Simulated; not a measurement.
Species: Pd45+. Configuration: 1s1 (the NIST ground configuration). All-electron calculation, scalar-relativistic Kohn-Sham, PBE, spin-unpolarised, spherical densities, point nucleus; without spin polarisation the odd electron is poorly described. Program: a radial shooting solver on a logarithmic mesh with Libxc functionals.

Normalised radial functions P(r) = r R(r), r in bohr:

```
   r/bohr * 1s (the largest magnitude, 5.05, reaches the edge; | marks zero)
 0.001703 |            *
 0.002148 |              *
 0.002688 |                 *
 0.003362 |                     *
 0.004207 |                         *
 0.005263 |                              *
 0.006637 |                                   *
 0.008303 |                                        *
  0.01039 |                                             *
    0.013 |                                                  *
  0.01626 |                                                     *
  0.02034 |                                                      *
  0.02565 |                                                     *
  0.03209 |                                                *
  0.04015 |                                         *
  0.05023 |                                *
  0.06284 |                      *
  0.07925 |            *
  0.09915 |      *
    0.124 |  *
```

1s: eigenvalue -29255 eV, 0 radial nodes, <r> = 0.0314 bohr, 90 % of the charge inside 0.0562 bohr.

Time and hardware: the calculation behind this took 0.02 s of wall time on one thread (processor not recorded).
